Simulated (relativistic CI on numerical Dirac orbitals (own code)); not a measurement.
**Cn³⁸⁺: sensitivity of the levels to the model**

Base calculation: Dirac-Coulomb-Breit CI, KLI orbitals optimised for each configuration, model QED (radiative potential, 1s self-energy scaled to tabulated hydrogen-like ionisation energies up to Z = 110 and extrapolated), unscaled Slater integrals.

Configuration list (outside the closed core [Kr] 4d10 4f14): 5s²5p⁶5d⁶, 5s²5p⁶5d⁵5f, 5s²5p⁵5d⁷, 5s²5p⁶5d⁵5g, 5s²5p⁶5d⁵6s, 5s²5p⁵5d⁶5f, 5s5p⁶5d⁷, 5s²5p⁶5d⁴5f6s, 5s²5p⁶5d⁵6p, 5s²5p⁵5d⁶5g, 5s5p⁶5d⁶5f, 5s²5p⁶5d⁴6s6p, 5s²5p⁶5d⁵7s, 5s5p⁶5d⁶6s, 5p⁶5d⁷6p, 5s²5p⁶5d⁴6s², 5s²5p⁶5d³5f6s², 5s²5p⁶5d³5g6s², 5s²5p⁵5d⁴5f6s², 5p⁶5d⁸, 5p⁵5d⁹, 5p⁵5d⁸5f. Double excitations out of closed p, d and f shells are left out; levels of such configurations are missing from the list, as are those of other unlisted configurations, and high levels can miss mixing partners. These lack a partner that the ground configuration has and come out too high: 5s²5p⁵5d⁶5g.

Variants: (1) P86 correlation estimate; (2) Breit term removed; (3) only the first configuration. Shifts of the energy above 5s²5p⁶5d⁶ ³F4, in cm⁻¹, for the lowest level and the first level of each name with at least 55 % of one term (blank where a level changes its place among those of its configuration and J or its character, or is not in the variant):

```tsv
Level	Base	Δ(1)	Δ(2)	Δ(3)
5s²5p⁶5d⁶ ³F4	0	0	0	0
5s²5p⁶5d⁶ ³P0	80518	-2	-541	-5950
5s²5p⁶5d⁶ ⁵D3	290110	+1	+4471	-333
5s²5p⁶5d⁶ ³G5	315107	+5	+4978	+2364
5s²5p⁶5d⁶ ³H6	316352	+4	+5294	+3152
5s²5p⁶5d⁶ ³P1	377648	+11	+4136	-175
5s²5p⁶5d⁶ ³F3	383196	+10	+4400	+160
5s²5p⁶5d⁶ ⁵D2	598363	-2	+8875	-2415
5s²5p⁶5d⁶ ⁵D0	606907	-2	+8685	-4259
5s²5p⁶5d⁶ ³H5	627453	+3	+9594	+716
5s²5p⁶5d⁶ ¹I6	637852	+4	+9958	+1784
5s²5p⁶5d⁶ ¹S0	804584	+19	+8430	-3529
5s²5p⁵5d⁷ ⁵G°6	1645285	+890	+7554	
5s²5p⁵5d⁷ ³P°0	1667697	+897	+6845
```

At this charge energies of transitions that change n are usually good to better than 1 %, and those within a shell (Δn = 0) to a few per cent. Terms inside the open d or f shell come out 10 to 20 % too wide with unscaled integrals.

Ionisation energy from the two ground configurations alone: base 1363.45 eV; P86 correlation estimate 1365.55 eV; Breit term removed 1364.19 eV.

LS names give the leading component of a level, which can be under half, so a name can repeat, a term be missing and a line seem to break the LS rules.

Cost: 4 timed runs behind this took 0.07 to 12 s of wall time each, on one thread of Intel Xeon 6975P-C (Granite Rapids). The hosts were shared with other jobs.
